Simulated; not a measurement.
A made-up structure of C₂HSi₂, doublet:

```tsv
atom	x (Å)	y (Å)	z (Å)
C1	0.1408	-1.2119	0.8890
Si2	0.8655	-2.4500	1.9771
C3	0.0017	0.1483	-0.1024
Si4	-0.8984	1.1791	-1.1020
H5	-0.1096	2.3345	-1.6617
```

It is relaxed with PBE-D4/def2-SVP and then PBE0-D4/def2-TZVP. Atoms count as bonded within 1.22 times the sum of their covalent radii (H–H: 0.88 Å). The end point is not checked to be a true minimum.

**Question.** Does its bonding change? (Judge from chemistry; the calculation decides.)

**Answer.** By the calculation: No: no bond forms or breaks.

Where it ends: The first stage lowers the energy by 2.79 eV in 10 steps. It ends as C₂HSi₂ ([Si][C][C][SiH]):
| atom | x (Å) | y (Å) | z (Å) |
| --- | --- | --- | --- |
| C1 | 0.2151 | -0.9283 | 0.7141 |
| Si2 | 0.8864 | -2.1339 | 1.7637 |
| C3 | -0.2182 | -0.0258 | -0.0500 |
| Si4 | -1.0695 | 1.1255 | -1.1177 |
| H5 | 0.1862 | 1.9625 | -1.3101 |

Labels in which every atom is bracketed show which atoms are joined, not bond orders.

For scale, one of the runs: PBE0-D4/def2-TZVP relaxation, 142 basis functions, launched by `dft run in.yaml --threads 2 --pin off --events-out ev --progress --plain --max-ram 4352MiB`. Hardware: 2 CPU threads of an Arm Neoverse V1, shared host. Wall time about 41 s.
